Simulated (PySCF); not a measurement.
PySCF input for Ga(F)2(OH)(SH2) (F₂GaH₃OS), SMILES S.[OH][Ga]([F])[F] (of its parts, which are bonded in the computed structure), neutral, multiplicity 1, PBE0/def2-TZVP. Geometry optimised at PBE0-D3(BJ)/def2-SVP. The structure was generated by enumeration; whether it is a known compound was not checked. The values are those of a single conformer.

```python
import numpy as np
from pyscf import gto, scf, dft, lo
from pyscf.data import radii
from pyscf.prop.polarizability import rks as pol

mol = gto.M(
    atom='''
    Ga    0.42603603    0.18124612   -0.20851579
    F     1.00386353    1.53919052    0.73697979
    F     1.19456598   -1.36990081    0.10475131
    O    -0.26618149    0.45608183   -1.82898645
    H    -0.16789668    1.36442986   -2.13234380
    S    -1.70659877   -0.59450058    0.93361655
    H    -2.24223445   -0.81769195   -0.28933630
    H    -1.14781913   -1.82562003    1.00411673
    ''',
    basis='def2-TZVP',
    charge=0,
    spin=0,
    max_memory=1600,
    verbose=4,
)
mf = dft.RKS(mol, xc='pbe0').density_fit(auxbasis='def2-universal-jkfit')
mf.grids.level = 3
mf.conv_tol = 1e-10
mf.max_cycle = 100
mf.kernel()
mf.analyze()

# [left out here: the lines that compute and print the populations, bond orders, multipoles and polarizability]
```

It prints:

```
PySCF version 2.14.0

[INPUT] verbose = 4
[INPUT] num. atoms = 8
[INPUT] num. electrons = 76
[INPUT] charge = 0
[INPUT] spin (= nelec alpha-beta = 2S) = 0
[INPUT] symmetry False subgroup None
[INPUT] Mole.unit = angstrom
[INPUT] Symbol           X                Y                Z      unit          X                Y                Z       unit  Magmom
[INPUT]  1 Ga     0.426036030000   0.181246120000  -0.208515790000 AA    0.805091415897   0.342505527940  -0.394037735747 Bohr   0.0
[INPUT]  2 F      1.003863530000   1.539190520000   0.736979790000 AA    1.897027138139   2.908648536327   1.392689962439 Bohr   0.0
[INPUT]  3 F      1.194565980000  -1.369900810000   0.104751310000 AA    2.257402539923  -2.588737348720   0.197951287089 Bohr   0.0
[INPUT]  4 O     -0.266181490000   0.456081830000  -1.828986450000 AA   -0.503010115529   0.861869749090  -3.456283476041 Bohr   0.0
[INPUT]  5 H     -0.167896680000   1.364429860000  -2.132343800000 AA   -0.317278742424   2.578398751579  -4.029545785414 Bohr   0.0
[INPUT]  6 S     -1.706598770000  -0.594500580000   0.933616550000 AA   -3.225004279820  -1.123443277095   1.764279584861 Bohr   0.0
[INPUT]  7 H     -2.242234450000  -0.817691950000  -0.289336300000 AA   -4.237209017565  -1.545213839762  -0.546766364895 Bohr   0.0
[INPUT]  8 H     -1.147819130000  -1.825620030000   1.004116730000 AA   -2.169063796237  -3.449921864220   1.897505616794 Bohr   0.0

nuclear repulsion = 500.717705402053
number of shells = 74
number of NR pGTOs = 325
number of NR cGTOs = 196
basis = def2-TZVP
ecp = {}


[settings echo left out]
init E= -2598.91942383291
  HOMO = -0.33953530017326  LUMO = -0.0911222623167944  gap/eV = 6.75966
cycle= 1 E= -2599.09675998186  delta_E= -0.177  |g|= 1.35  |ddm|= 2.27
  HOMO = -0.165952432682112  LUMO = -0.0545933997407054  gap/eV = 3.03023
cycle= 2 E= -2598.52517702777  delta_E= 0.572  |g|= 2.37  |ddm|= 1.79
  HOMO = -0.333911059350288  LUMO = -0.0312594876848882  gap/eV = 8.23557
[...]
MO #134 energy= 2.72140097142756   occ= 0
MO #135 energy= 2.76284883076218   occ= 0
MO #136 energy= 2.81225771322662   occ= 0
MO #137 energy= 2.82227885685175   occ= 0
MO #138 energy= 2.95612962181007   occ= 0
MO #139 energy= 3.01584213072928   occ= 0
MO #140 energy= 3.29664669435825   occ= 0
MO #141 energy= 3.38445177460518   occ= 0
MO #142 energy= 3.39940009480807   occ= 0
MO #143 energy= 3.43498492351062   occ= 0
MO #144 energy= 3.45706172726576   occ= 0
MO #145 energy= 3.47845905081504   occ= 0
MO #146 energy= 3.50438038089505   occ= 0
MO #147 energy= 3.78062929752188   occ= 0
MO #148 energy= 3.82719018846228   occ= 0
MO #149 energy= 3.96441907952528   occ= 0
MO #150 energy= 4.03725587493513   occ= 0
MO #151 energy= 4.24807440474159   occ= 0
MO #152 energy= 4.32310011761606   occ= 0
MO #153 energy= 5.15585190731981   occ= 0
MO #154 energy= 5.17359105489303   occ= 0
MO #155 energy= 5.22824250628605   occ= 0
MO #156 energy= 5.25633373416543   occ= 0
MO #157 energy= 5.42603301638569   occ= 0
MO #158 energy= 5.4931946081042    occ= 0
MO #159 energy= 5.55105956311231   occ= 0
MO #160 energy= 6.22346489738479   occ= 0
MO #161 energy= 6.39510938984353   occ= 0
MO #162 energy= 6.55781144433475   occ= 0
MO #163 energy= 6.57771779844601   occ= 0
MO #164 energy= 6.81554627052568   occ= 0
MO #165 energy= 6.92501821317324   occ= 0
MO #166 energy= 6.92678964510896   occ= 0
MO #167 energy= 6.93183482031291   occ= 0
MO #168 energy= 6.93260270041039   occ= 0
MO #169 energy= 6.933481111419     occ= 0
MO #170 energy= 6.93646880569934   occ= 0
MO #171 energy= 6.94387875851992   occ= 0
MO #172 energy= 6.94906216734837   occ= 0
MO #173 energy= 6.95193694694784   occ= 0
MO #174 energy= 6.96342819239449   occ= 0
MO #175 energy= 6.96558698846929   occ= 0
MO #176 energy= 6.98535800824135   occ= 0
MO #177 energy= 7.01186286523943   occ= 0
MO #178 energy= 7.02788065673969   occ= 0
MO #179 energy= 7.05910534114156   occ= 0
MO #180 energy= 8.34284864264684   occ= 0
MO #181 energy= 8.36141635529777   occ= 0
MO #182 energy= 8.37702532597289   occ= 0
MO #183 energy= 8.39555622736431   occ= 0
MO #184 energy= 8.56090723542621   occ= 0
MO #185 energy= 8.58794989862352   occ= 0
MO #186 energy= 8.60658134773808   occ= 0
MO #187 energy= 8.71249270921944   occ= 0
MO #188 energy= 8.8501593498693    occ= 0
MO #189 energy= 8.87081572295174   occ= 0
MO #190 energy= 8.88957722478543   occ= 0
MO #191 energy= 8.9087562832883    occ= 0
MO #192 energy= 9.01130966946057   occ= 0
MO #193 energy= 18.890201584423    occ= 0
MO #194 energy= 43.5841828732666   occ= 0
MO #195 energy= 56.9487090881683   occ= 0
MO #196 energy= 56.9967735290584   occ= 0
 ** Mulliken pop on meta-lowdin orthogonal AOs  **
 ** Mulliken pop  **
pop of  0 Ga 1s           1.99997
pop of  0 Ga 2s           1.99959
pop of  0 Ga 3s           1.99467
pop of  0 Ga 4s           0.67199
pop of  0 Ga 5s           0.00988
pop of  0 Ga 6s           0.00082
pop of  0 Ga 2px          1.99996
pop of  0 Ga 2py          1.99996
pop of  0 Ga 2pz          1.99996
pop of  0 Ga 3px          1.99981
pop of  0 Ga 3py          1.99982
pop of  0 Ga 3pz          1.99982
pop of  0 Ga 4px          0.37654
pop of  0 Ga 4py          0.34421
pop of  0 Ga 4pz          0.38287
pop of  0 Ga 5px          0.00860
pop of  0 Ga 5py          0.01456
pop of  0 Ga 5pz          0.01179
pop of  0 Ga 6px          0.00027
pop of  0 Ga 6py          0.00018
pop of  0 Ga 6pz          0.00022
pop of  0 Ga 3dxy         1.99867
pop of  0 Ga 3dyz         1.99892
pop of  0 Ga 3dz^2        1.99866
pop of  0 Ga 3dxz         1.99809
pop of  0 Ga 3dx2-y2      1.99870
pop of  0 Ga 4dxy         0.00392
pop of  0 Ga 4dyz         0.00452
pop of  0 Ga 4dz^2        0.00447
pop of  0 Ga 4dxz         0.00404
pop of  0 Ga 4dx2-y2      0.00432
pop of  0 Ga 5dxy         0.00258
pop of  0 Ga 5dyz         0.00259
pop of  0 Ga 5dz^2        0.00227
pop of  0 Ga 5dxz         0.00207
pop of  0 Ga 5dx2-y2      0.00247
pop of  0 Ga 6dxy         0.00048
pop of  0 Ga 6dyz         0.00057
pop of  0 Ga 6dz^2        0.00040
pop of  0 Ga 6dxz         0.00047
pop of  0 Ga 6dx2-y2      0.00051
pop of  0 Ga 4f-3         0.00152
pop of  0 Ga 4f-2         0.00118
pop of  0 Ga 4f-1         0.00158
pop of  0 Ga 4f+0         0.00134
pop of  0 Ga 4f+1         0.00061
pop of  0 Ga 4f+2         0.00101
pop of  0 Ga 4f+3         0.00077
pop of  1 F 1s            1.99997
pop of  1 F 2s            1.86015
pop of  1 F 3s            0.00177
pop of  1 F 4s            0.00031
pop of  1 F 5s            0.00002
pop of  1 F 2px           1.91588
pop of  1 F 2py           1.84246
pop of  1 F 2pz           1.89009
pop of  1 F 3px           0.00181
pop of  1 F 3py           0.00126
pop of  1 F 3pz           0.00163
pop of  1 F 4px           0.00025
pop of  1 F 4py           0.00047
pop of  1 F 4pz           0.00036
pop of  1 F 3dxy          0.00094
pop of  1 F 3dyz          0.00153
pop of  1 F 3dz^2         0.00062
pop of  1 F 3dxz          0.00051
pop of  1 F 3dx2-y2       0.00092
pop of  1 F 4dxy          0.00015
pop of  1 F 4dyz          0.00028
pop of  1 F 4dz^2         0.00008
pop of  1 F 4dxz          0.00008
pop of  1 F 4dx2-y2       0.00014
pop of  1 F 4f-3          0.00001
pop of  1 F 4f-2          0.00002
pop of  1 F 4f-1          0.00002
pop of  1 F 4f+0          0.00001
pop of  1 F 4f+1          0.00000
pop of  1 F 4f+2          0.00002
pop of  1 F 4f+3          0.00002
pop of  2 F 1s            1.99997
pop of  2 F 2s            1.86141
pop of  2 F 3s            0.00185
pop of  2 F 4s            0.00032
pop of  2 F 5s            0.00003
pop of  2 F 2px           1.91027
pop of  2 F 2py           1.81414
pop of  2 F 2pz           1.93412
pop of  2 F 3px           0.00198
pop of  2 F 3py           0.00138
pop of  2 F 3pz           0.00178
pop of  2 F 4px           0.00028
pop of  2 F 4py           0.00053
pop of  2 F 4pz           0.00023
pop of  2 F 3dxy          0.00141
pop of  2 F 3dyz          0.00081
pop of  2 F 3dz^2         0.00058
pop of  2 F 3dxz          0.00027
pop of  2 F 3dx2-y2       0.00126
pop of  2 F 4dxy          0.00024
pop of  2 F 4dyz          0.00012
pop of  2 F 4dz^2         0.00011
pop of  2 F 4dxz          0.00004
pop of  2 F 4dx2-y2       0.00020
pop of  2 F 4f-3          0.00002
pop of  2 F 4f-2          0.00001
pop of  2 F 4f-1          0.00002
pop of  2 F 4f+0          0.00001
pop of  2 F 4f+1          0.00001
pop of  2 F 4f+2          0.00001
pop of  2 F 4f+3          0.00003
pop of  3 O 1s            1.99996
pop of  3 O 2s            1.66307
pop of  3 O 3s            0.00288
pop of  3 O 4s            0.00074
pop of  3 O 5s            0.00006
pop of  3 O 2px           1.85364
pop of  3 O 2py           1.52968
pop of  3 O 2pz           1.67173
pop of  3 O 3px           0.00557
pop of  3 O 3py           0.00257
pop of  3 O 3pz           0.00469
pop of  3 O 4px           0.00041
pop of  3 O 4py           0.00042
pop of  3 O 4pz           0.00065
pop of  3 O 3dxy          0.00140
pop of  3 O 3dyz          0.00141
pop of  3 O 3dz^2         0.00197
pop of  3 O 3dxz          0.00150
pop of  3 O 3dx2-y2       0.00318
pop of  3 O 4dxy          0.00010
pop of  3 O 4dyz          0.00009
pop of  3 O 4dz^2         0.00020
pop of  3 O 4dxz          0.00022
pop of  3 O 4dx2-y2       0.00016
pop of  3 O 4f-3          0.00021
pop of  3 O 4f-2          0.00005
pop of  3 O 4f-1          0.00009
pop of  3 O 4f+0          0.00012
pop of  3 O 4f+1          0.00006
pop of  3 O 4f+2          0.00020
pop of  3 O 4f+3          0.00008
pop of  4 H 1s            0.63718
pop of  4 H 2s            0.00664
pop of  4 H 3s            0.00556
pop of  4 H 2px           0.00183
pop of  4 H 2py           0.00095
pop of  4 H 2pz           0.00144
pop of  5 S 1s            1.99999
pop of  5 S 2s            1.99974
pop of  5 S 3s            1.67108
pop of  5 S 4s            0.00134
pop of  5 S 5s            0.00016
pop of  5 S 2px           1.99991
pop of  5 S 2py           1.99990
pop of  5 S 2pz           1.99990
pop of  5 S 3px           1.55583
pop of  5 S 3py           1.33055
pop of  5 S 3pz           1.38101
pop of  5 S 4px           0.00547
pop of  5 S 4py           0.00817
pop of  5 S 4pz           0.00691
pop of  5 S 5px           0.00041
pop of  5 S 5py           0.00018
pop of  5 S 5pz           0.00035
pop of  5 S 6px           0.00020
pop of  5 S 6py           0.00033
pop of  5 S 6pz           0.00024
pop of  5 S 3dxy          0.00587
pop of  5 S 3dyz          0.00334
pop of  5 S 3dz^2         0.01047
pop of  5 S 3dxz          0.00619
pop of  5 S 3dx2-y2       0.00591
pop of  5 S 4dxy          0.00025
pop of  5 S 4dyz          0.00020
pop of  5 S 4dz^2         0.00041
pop of  5 S 4dxz          0.00058
pop of  5 S 4dx2-y2       0.00047
pop of  5 S 4f-3          0.00009
pop of  5 S 4f-2          0.00011
pop of  5 S 4f-1          0.00005
pop of  5 S 4f+0          0.00010
pop of  5 S 4f+1          0.00051
pop of  5 S 4f+2          0.00009
pop of  5 S 4f+3          0.00029
pop of  6 H 1s            0.83367
pop of  6 H 2s            0.00904
pop of  6 H 3s            0.00166
pop of  6 H 2px           0.00114
pop of  6 H 2py           0.00040
pop of  6 H 2pz           0.00411
pop of  7 H 1s            0.82839
pop of  7 H 2s            0.00932
pop of  7 H 3s            0.00175
pop of  7 H 2px           0.00142
pop of  7 H 2py           0.00393
pop of  7 H 2pz           0.00035
 [note: PySCF takes these on meta-Lowdin orbitals]
 ** Mulliken atomic charges  **
charge of    0Ga =      1.14778
charge of    1F =     -0.52181
charge of    2F =     -0.53345
charge of    3O =     -0.74713
charge of    4H =      0.34642
charge of    5S =      0.00339
charge of    6H =      0.14997
charge of    7H =      0.15483
Dipole moment(X, Y, Z, Debye): -3.85797, -0.62147,  0.04503
Mulliken charges [ 0.8127 -0.393  -0.4052 -0.5778  0.3229 -0.2257  0.2302  0.2358] spin [0. 0. 0. 0. 0. 0. 0. 0.]
lowdin charges [-0.2044 -0.1309 -0.1418 -0.2163  0.1725  0.3348  0.0915  0.0947] spin [0. 0. 0. 0. 0. 0. 0. 0.]
meta_lowdin charges [ 1.1478 -0.5218 -0.5334 -0.7471  0.3464  0.0034  0.15    0.1548] spin [0. 0. 0. 0. 0. 0. 0. 0.]
IAO charges [ 1.2453 -0.5508 -0.5639 -0.7989  0.3652  0.0036  0.1471  0.1523] spin [0. 0. 0. 0. 0. 0. 0. 0.]
bond order Ga1-F2: Mayer 0.973, Wiberg (Lowdin) 1.499
bond order Ga1-F3: Mayer 0.945, Wiberg (Lowdin) 1.461
bond order Ga1-O4: Mayer 1.100, Wiberg (Lowdin) 1.515
bond order Ga1-H5: Mayer 0.020, Wiberg (Lowdin) 0.100
bond order O4-H5: Mayer 0.886, Wiberg (Lowdin) 1.043
bond order Ga1-S6: Mayer 0.410, Wiberg (Lowdin) 0.803
bond order S6-H7: Mayer 0.933, Wiberg (Lowdin) 1.012
bond order S6-H8: Mayer 0.930, Wiberg (Lowdin) 1.009
dipole / D [-3.858  -0.6215  0.045 ] traceless quadrupole (Buckingham) / D A [[ 2.5657  4.6791 -3.9433]
 [ 4.6791 -0.6073 -8.9233]
 [-3.9433 -8.9233 -1.9585]]
ESP charges [ 1.0768 -0.468  -0.4592 -0.7997  0.4007 -0.1389  0.1896  0.1987]
Isotropic polarizability 47.2308142001
Polarizability anisotropy 3.50124886633
 [note: both in bohr^3. This anisotropy is taken from the diagonal elements only and depends on the orientation; the off-diagonal ones (xy 3.35, xz -2.12, yz -3.20) make the rotation-invariant anisotropy much larger]
```

Self-consistency was reached.
